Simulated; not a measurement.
Ni XXII, configuration [He] 2s2 2p3 (the NIST ground configuration). All-electron calculation, scalar-relativistic Kohn-Sham, SCAN, spin-polarised, spherical densities, finite nucleus; open shells are filled with parallel spins first; meta-GGA in the generalised Kohn-Sham scheme; Fermi nuclear charge, rms radius 3.7757 fm. Program: a radial shooting solver on a logarithmic mesh with Libxc functionals.

Unscreened Slater integrals over Kohn-Sham orbitals (hartree). They are taken over the spin-up orbitals.

integral,value
"F0(2p,2p)",4.5641
"F2(2p,2p)",2.1812
"F0(2p,2s)",4.1675
"G1(2p,2s)",2.3618
"F0(2p,1s)",6.1856
"G1(2p,1s)",1.1443
"F0(2s,2s)",3.9176
"F0(2s,1s)",5.4917
"G0(2s,1s)",0.53941
"F0(1s,1s)",17.428

Derived for the open shells (J is the average intra-shell exchange parameter used in DFT+U). 2p: J = F2/5 = 0.4362 hartree.

The calculation behind this took 0.16 s of wall time on one thread of Arm Neoverse N1. The host was shared with other jobs, which can slow a run.
